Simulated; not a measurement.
Results of a calculation; reference values are marked as such.
Ta4+, 69 electrons, occupied as [Xe] 4f14 5d1 (the NIST ground configuration).

Level of theory: scalar-relativistic Kohn-Sham, Wu-Cohen GGA, spin-polarised, spherical densities, finite nucleus; open shells are filled with parallel spins first (spin-orbit coupling, left out, can overturn this in heavy ions); Fermi nuclear charge, rms radius 5.3507 fm (a radial shooting solver on a logarithmic mesh with Libxc functionals).

Energy parts (Ry):
total: -31196.3073
kinetic: 34264.0215
electron-nucleus: -76824.0837
Hartree: 11989.2656
exchange-correlation: -625.5108

Orbitals (lengths in bohr, moments of r in powers of bohr):
| orbital | occ. | eigenvalue (Ry) | <r^2> | <1/r> | <r^4> | <r> |
|---|---|---|---|---|---|---|
| 1s up | 1 | -4952.577 | 0.0004789 | 85.39 | 6.209e-07 | 0.01867 |
| 1s down | 1 | -4952.578 | 0.0004789 | 85.39 | 6.209e-07 | 0.01867 |
| 2s up | 1 | -853.5428 | 0.007377 | 19.95 | 0.00009389 | 0.07897 |
| 2s down | 1 | -853.5389 | 0.007377 | 19.95 | 0.00009389 | 0.07897 |
| 2p up | 3 | -748.6563 | 0.006083 | 18.15 | 0.00007325 | 0.07056 |
| 2p down | 3 | -748.6532 | 0.006083 | 18.15 | 0.00007325 | 0.07056 |
| 3s up | 1 | -197.9186 | 0.04797 | 7.386 | 0.003466 | 0.2049 |
| 3s down | 1 | -197.9178 | 0.04797 | 7.386 | 0.003466 | 0.2049 |
| 3p up | 3 | -166.7058 | 0.04866 | 6.836 | 0.003714 | 0.2049 |
| 3p down | 3 | -166.7049 | 0.04866 | 6.836 | 0.003714 | 0.2049 |
| 3d up | 5 | -130.2055 | 0.04038 | 6.463 | 0.002875 | 0.1856 |
| 3d down | 5 | -130.2032 | 0.04038 | 6.463 | 0.002875 | 0.1856 |
| 4s up | 1 | -42.81639 | 0.2377 | 3.134 | 0.08210 | 0.4589 |
| 4s down | 1 | -42.81328 | 0.2377 | 3.134 | 0.08210 | 0.4589 |
| 4p up | 3 | -32.57300 | 0.2707 | 2.851 | 0.1094 | 0.4878 |
| 4p down | 3 | -32.57001 | 0.2707 | 2.851 | 0.1094 | 0.4878 |
| 4d up | 5 | -19.44326 | 0.3175 | 2.532 | 0.1634 | 0.5232 |
| 4d down | 5 | -19.43948 | 0.3173 | 2.532 | 0.1631 | 0.5231 |
| 4f up | 7 | -4.93075 | 0.5109 | 2.007 | 0.6273 | 0.6357 |
| 4f down | 7 | -4.92098 | 0.5066 | 2.010 | 0.6124 | 0.6336 |
| 5s up | 1 | -8.46741 | 1.338 | 1.220 | 2.615 | 1.092 |
| 5s down | 1 | -8.42769 | 1.331 | 1.224 | 2.585 | 1.089 |
| 5p up | 3 | -5.95668 | 1.801 | 1.034 | 4.868 | 1.264 |
| 5p down | 3 | -5.90278 | 1.789 | 1.039 | 4.804 | 1.259 |
| 5d up | 1 | -3.05874 | 3.417 | 0.7375 | 18.72 | 1.728 |
| 5d down | 0 | -2.98568 | 3.409 | 0.7400 | 18.69 | 1.725 |
| 5f up | 0 | -1.24937 | 13.66 | 0.3517 | 286.4 | 3.475 |
| 6s up | 0 | -2.71648 | 7.063 | 0.5116 | 70.04 | 2.519 |
| 6s down | 0 | -2.64786 | 7.066 | 0.5098 | 69.95 | 2.521 |
| 6p up | 0 | -2.10473 | 9.851 | 0.4318 | 135.9 | 2.975 |

The highest occupied level is 5d up at -41.616 eV. The spin density at the nucleus is -5.610 e/bohr^3 (1s -0.027, 2s -0.335, 3s 0.072, 4s 0.293, 5s -5.612). For comparison, the ionisation energy in NIST's Atomic Spectra Database is 48.27 eV (semi-empirical). In exact Kohn-Sham theory the highest level is minus the ionisation energy, but local and semilocal functionals leave it too shallow, through self-interaction and a potential that decays too fast; potentials with the right tail come closer. Spin moment in Bohr magnetons: 1. The density falls to 0.001 e/bohr^3 at r = 3.05 bohr.

The run behind this took 0.29 s of wall time on one thread (processor not recorded).
